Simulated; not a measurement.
Family: M6O4(OH)4(formate)12 clusters. Gas-phase values, no solvent. Each species was relaxed from one start; no search for lower structures was made at this level. Multiplicities of some members were assumed. In the def2 sets, heavy atoms carry core potentials.

The LUMO from two functionals at the same geometries (PBE-D3(BJ)/def2-SVP), both: PBE-D3(BJ)/def2-SVP and B3LYP-D3(BJ)/def2-SVP. B3LYP has the VWN-RPA correlation part, as in Gaussian.

```json
[
 {"species": "Zr6 (Zr6O4(OH)4(HCO2)12)", "B3LYP-D3(BJ)/def2-SVP (eV)": "-1.81"},
 {"species": "Zr3Hf3, Hf on one face", "B3LYP-D3(BJ)/def2-SVP (eV)": "-1.72"},
 {"species": "Zr5Ti (Zr5TiO4(OH)4(HCO2)12)", "B3LYP-D3(BJ)/def2-SVP (eV)": "-2.89"},
 {"species": "Zr4Hf2, Hf opposite (Zr4Hf2O4(OH)4(HCO2)12, Hf opposite)", "B3LYP-D3(BJ)/def2-SVP (eV)": "-1.75"}
]
```

Problem. What does PBE-D3(BJ)/def2-SVP give for each?

Solution. 
- Zr6 (Zr6O4(OH)4(HCO2)12): -2.60
- Zr3Hf3, Hf on one face: -2.53
- Zr5Ti (Zr5TiO4(OH)4(HCO2)12): -3.46
- Zr4Hf2, Hf opposite (Zr4Hf2O4(OH)4(HCO2)12, Hf opposite): -2.55
Over these rows, drawn at random from the members with no instability flagged (it was tested for open shells, ions and some series alone), PBE minus B3LYP-D3(BJ): mean -0.74 eV, from -0.81 eV to -0.57 eV.
